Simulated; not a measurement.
TaS(NMe2)3 (C₆H₁₈N₃STa). Total charge 0; singlet. Geometry PBE-D4/def2-SVP, basis def2-TZVP.

Cartesian coordinates in Å:
```
Ta -0.1472 -0.5159 0.7189
S -0.5022 -1.7768 2.4970
N 0.7909 -1.5468 -0.7203
C 1.5840 -0.8747 -1.7347
C 0.8366 -2.9976 -0.8372
H 2.6600 -1.1685 -1.6809
H 1.5394 0.2283 -1.6189
H 1.2256 -1.1184 -2.7641
H 0.2352 -3.4709 -0.0385
H 0.4381 -3.3348 -1.8238
H 1.8826 -3.3789 -0.7543
N 0.9909 1.0675 1.1799
C 0.9469 2.2857 0.3901
C 1.8714 1.1739 2.3343
H 0.5876 3.1557 0.9910
H 0.2620 2.1814 -0.4771
H 1.9552 2.5534 -0.0089
H 1.8624 0.2342 2.9179
H 2.9225 1.3831 2.0218
H 1.5557 2.0037 3.0113
N -1.8716 0.1698 -0.0368
C -3.1284 0.2825 0.6899
C -1.9912 0.5499 -1.4329
H -3.5039 1.3338 0.6847
H -2.9997 -0.0359 1.7416
H -3.9218 -0.3549 0.2306
H -1.0223 0.4498 -1.9649
H -2.7317 -0.0883 -1.9730
H -2.3268 1.6096 -1.5429
```

```csv
run,HOMO (eV),LUMO (eV)
A,-5.33,-1.30
B,-9.11,2.79
C,-5.18,-1.31
D,-4.96,-1.43
E,-5.96,-0.84
F,-6.15,-0.66
```

In the def2 sets Ta takes a core potential; there is no spin–orbit coupling. B3LYP takes the VWN-RPA correlation. Single mean-field runs in def2-TZVP are fitted with def2-universal-jkfit.

Problem. The runs used B3LYP, B97M-V, HF, PBE, PBE0, r2SCAN. Estimate which is which.

Solution. A B97M-V (0 % exact exchange); B HF (100 % exact exchange); C r2SCAN (0 % exact exchange); D PBE (0 % exact exchange); E B3LYP (20 % exact exchange); F PBE0 (25 % exact exchange). Exact exchange lowers occupied and raises empty levels; among semilocal functionals meta-GGAs tend to open the gap a little, and such runs are hard to tell apart. The gap grows from 3.53 eV (PBE) to 11.90 eV (HF).

Timing: 6 timed runs behind this (inputs of 29 atoms) needed 6.5 to 26 s of wall time each (median 11 s), on one NVIDIA H100 GPU, with 2 threads of AMD EPYC 7R13. Of these: PBE-D4/def2-TZVP single point, 15 s; B97M-V/def2-TZVP single point, 26 s. The times give a sense of scale, and aren't a controlled comparison. The hosts and some GPUs were shared with other jobs. The program was a development build.
